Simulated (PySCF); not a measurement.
**What settings do to a single point of Lu(BH4)3**

The sound run of Lu(BH4)3 (singlet in the valence; each metal's 4f electrons, 14 of them, lie in its core potential, out of spins and levels) uses PySCF 2.14.0, RKS BP86, Lu lcecp-1-SVP with ECP60, B def2-SVP, H def2-SVP; non-relativistic Hamiltonian with scalar-relativistic core potentials where named; density fitting; no spin-orbit coupling, grid (50, 194), threshold 1e-8 Eh and 55 cycles, at the relaxed geometry:

```xyz
16

Lu    0.0000    0.0000    0.0000
B     2.3947    0.0186    0.0000
H     3.6048   -0.0264    0.0000
H     1.8827   -0.5647    1.0057
H     1.8827   -0.5647   -1.0057
H     1.9271    1.1828    0.0000
B    -1.2135    2.0646    0.0000
H    -1.7796    3.1351    0.0000
H    -0.4523    1.9128    1.0057
H    -0.4523    1.9128   -1.0057
H    -1.9879    1.0775    0.0000
B    -1.1812   -2.0832    0.0000
H    -1.8253   -3.1087    0.0000
H    -1.4304   -1.3482    1.0057
H    -1.4304   -1.3482   -1.0057
H     0.0608   -2.2603    0.0000
```

There Lu1 has a Mulliken charge of 0.30 e and the dipole about the centre of mass is 0.00 D. Each run below changes one thing and starts from free metal ions and neutral atoms unless it says otherwise; with 55 cycles, smearing, a level shift and second-order steps follow where DIIS fails, and their cycles count. Energy shifts count from the sound run. On f atoms grids over 110 angular points are at least (60, 302).

```
                change    outcome  cycles  energy shift (eV)  largest force component (eV/Å)  charge on Lu1 (e)  dipole about the centre of mass (D)
all coordinates × 1.05  converged       8               0.61                            1.21               0.45                                 0.00
        grid (40, 110)  converged       8            -0.0284                            0.03               0.30                                 0.01
```

(1) One further run converged with energy shift (eV) 10.56, largest force component (eV/Å) 31.77, charge on Lu1 (e) 0.16, dipole about the centre of mass (D) 2.02. Which change was it?
A. cycle limit 3
B. start from a density of up to 30 smeared cycles (not counted)
C. H9 put 1.1 Å from Lu1, limit 95 cycles

(2) And the other changes listed?

Unsound on purpose, so not properties of the compound: H9 put 1.1 Å from Lu1, limit 95 cycles.

Forces carry noise of the integration grid, about 0.01 to 0.03 eV/Å.

An lcecp potential fixes the number of 4f electrons, so in runs with it no electron can move into or out of that shell.

Answers

(1) C.

(2) 
| change | outcome | cycles | energy shift (eV) | largest force component (eV/Å) | charge on Lu1 (e) | dipole about the centre of mass (D) |
| --- | --- | --- | --- | --- | --- | --- |
| cycle limit 3 | not converged | 3 | – | – | – | – |
| start from a density of up to 30 smeared cycles (not counted) | converged | 7 | 0.0000 | 0.01 | 0.30 | 0.00 |

Cost: 7 timed runs behind this (inputs of 16 atoms; 1 unconverged or failed) lasted 1.2 to 38 s of wall time each (median 4.4 s), on 4 threads of Arm Neoverse V2. The hosts were shared with other jobs, which can slow a run.
